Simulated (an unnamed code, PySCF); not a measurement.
Process, species as SMILES: O.[H] (H3O) → [OH3+] + e-
Each molecule is optimised on its own at B3LYP-D3(BJ)/def2-TZVP (unnamed code).

Property: adiabatic ionisation energy (electronic energy difference), in eV. Cores are frozen in the correlated levels unless marked. UHF or UKS for open shells. No spin-orbit coupling. Non-relativistic unless marked X2C. Basis-set limits of correlation are two-point, X^-3; Hartree-Fock from the larger set.

| level | program | adiabatic ionisation energy (eV) | minus last row |
|---|---|---|---|
| HF/6-31G | unnamed code | 5.79 | -0.36 |
| HF/cc-pwCVTZ | unnamed code | 5.90 | -0.25 |
| PW6B95-D4/def2-TZVPD | PySCF + dftd4 | 6.21 | 0.06 |
| RI-MP2/cc-pVQZ | unnamed code | 6.15 | 0.00 |
| CCSD/cc-pVQZ | unnamed code | 6.07 | -0.08 |
| X2C-CCSD(T)/cc-pVTZ-DK | unnamed code | 6.01 | -0.14 |
| CCSD(T)/CBS(cc-pVTZ,cc-pVQZ) | unnamed code | 6.15 | 0.00 |
